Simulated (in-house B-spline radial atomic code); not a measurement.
Configurations of the americium ion Am²⁺, with energies counted from [Rn] (5f5/2)6 (5f7/2)1. Method: Dirac-Hartree-Fock, average of each configuration as written, Fermi nucleus of rms radius 5.9048 fm. Calculated with an all-electron radial atomic-structure program (B-spline basis). Energies include first-order Breit, QED and recoil terms.

Occupations are held fixed; configurations that lie above the ionisation limit could autoionise.

```tsv
configuration	E - E(ref) (eV)	highest orbital	its <r> (bohr)
[Rn] (5f7/2)7	6.0297	5f7/2	1.308
[Rn] (5f5/2)3 (5f7/2)3 8s1	14.815	8s1/2	6.705
[Xe] 4f14 5d10 (5f5/2)6 (5f7/2)1 6s2 (6p1/2)2 (6p3/2)3 (7g7/2)1	35.053	7g7/2	21.09
[Xe] 4f14 5d10 (5f5/2)4 (5f7/2)3 6s2 (6p1/2)1 (6p3/2)4 (7p3/2)1	40.611	7p3/2	4.564
[Xe] 4f14 (5d3/2)3 (5d5/2)6 (5f5/2)3 (5f7/2)4 6s2 6p6 (7p1/2)1	132.13	7p1/2	4.108
```

(1) Order these further configurations by energy, lowest first.
A. [Rn] (5f5/2)2 (5f7/2)5
B. [Xe] 4f14 5d10 (5f7/2)7 6s2 (6p1/2)2 (6p3/2)3 (10d3/2)1
C. [Rn] (5f5/2)1 (5f7/2)5 (10d3/2)1
D. [Xe] 4f14 5d10 (5f5/2)4 (5f7/2)3 6s2 (6p1/2)1 (6p3/2)4 (8d3/2)1
E. [Rn] (5f5/2)5 (5f7/2)1 (9g7/2)1

## Answers

(1) A (6.1627 eV), E (18.795 eV), C (23.028 eV), B (42.024 eV), D (48.478 eV).

Run times: 11 timed runs behind this took 3 to 10 s of wall time each (median 3.4 s), on one thread (processor not recorded).
